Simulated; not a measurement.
Reaction (redistribution): `[NH2][Al]([F])[Cl]` + `C[S][Ti]([F])([F])[Cl]` → `C[S][Al]([NH2])[F]` + `[F][Ti]([F])([Cl])[Cl]`

Gas-phase electronic energies from the program, PBE0-D4/def2-TZVP geometries. CCSD(T)/CBS adds triple-zeta CCSD(T) − MP2 to the extrapolated MP2 energy (def2 sets, frozen cores). Functionals use def2-TZVPP. B3LYP here is the variant with VWN-RPA as its local correlation; programs differ in this. For Ti outer-core shells are correlated without core-valence functions, which leaves a few kJ/mol of doubt a bond. Scalar relativity is left out up to krypton. One conformer a species, not always the lowest.

`[NH2][Al]([F])[Cl]`:

Z-matrix (Å, degrees):
```
N
Al 1 1.746
H 1 1.006 2 124.6
H 1 1.006 2 124.3 3 -180.0
F 2 1.641 1 119.8 3 -0.0
Cl 2 2.079 1 121.2 3 180.0
```

`C[S][Ti]([F])([F])[Cl]`:

```xyz
9

C    -0.317   -1.245    0.870
S     0.520    0.318    1.285
Ti    0.299    1.307   -0.716
F    -1.396    1.244   -1.149
F     0.911    2.925   -0.533
Cl    1.437    0.133   -2.175
H    -0.644   -1.690    1.809
H    -1.191   -1.078    0.240
H     0.381   -1.915    0.370
```

`C[S][Al]([NH2])[F]`:

Z-matrix (Å, degrees):
```
C
S 1 1.827
H 1 1.089 2 108.7
H 1 1.088 2 111.9 3 120.8
H 1 1.089 2 108.2 3 -118.7
Al 2 2.162 1 101.1 3 -116.5
F 6 1.653 2 118.3 1 -1.3
N 6 1.753 2 122.8 1 178.9
H 8 1.006 6 124.4 2 179.8
H 8 1.006 6 124.8 2 -0.1
```

`[F][Ti]([F])([Cl])[Cl]`:

Z-matrix (Å, degrees):
```
Ti
F 1 1.733
Cl 1 2.170 2 109.5
Cl 1 2.170 2 109.5 3 120.4
F 1 1.733 2 109.1 3 -119.8
```

```
             level  ΔE (kJ/mol)
            PBE-D4          9.2
         r2SCAN-D4         10.9
          B3LYP-D4         11.8
           ωB97M-V          9.3
   CCSD/def2-TZVPP         10.9
CCSD(T)/def2-TZVPP         14.1
      HF/CBS(def2)          1.7
    CCSD/CBS(def2)         12.5
```

(1) What does CCSD(T)/CBS give? (An estimate is asked.)

Largest T1 diagnostic among the species: 0.025, so the coupled-cluster value is less sure than usual.

## Answers

(1) Computed: +15.8 kJ/mol. The listed levels differ from it by -6.6, -4.9, -4.0, -6.5, -4.9, -1.7, -14.1, -3.3 kJ/mol.

The D4 term adds +3.3 kJ/mol with B3LYP and +1.9 kJ/mol with PBE0; it sums over pairs of atoms, weighted by their polarisabilities, and B3LYP, whose exchange is more repulsive, gets the larger term. In def2-TZVPP, CCSD(T) changes the Hartree–Fock value by +11.7 kJ/mol (the triples alone add +3.2 kJ/mol) and MP2 changes it by +15.7 kJ/mol.

CCSD(T)/CBS has its own doubt, a few kJ/mol and more with outer-core shells, so smaller differences from it don't rank the levels.

Wall times of runs on species here (5 to 10 atoms): PBE-D4/def2-TZVPP single point (4 runs), 1.9 to 2.4 s each on 2 to 4 threads, plus one NVIDIA H100 GPU for one of the runs; r2SCAN-D4/def2-TZVPP single point (4 runs), 2.9 to 4.6 s each on 2 to 4 threads, plus one NVIDIA H100 GPU for one of the runs; wB97M-V/def2-TZVPP single point (4 runs), 6 to 10 s each on 2 to 4 threads, plus one NVIDIA H100 GPU for one of the runs; CCSD(T)/def2-TZVPP single point (4 runs), 10 s to 2.1 min each on 2 to 4 threads, plus one NVIDIA H100 GPU for one of the runs. They ran on AMD EPYC 7B13 or Arm Neoverse V2 (where recorded). Some hosts and some GPUs were shared, so the times are rough. The program was a development build.
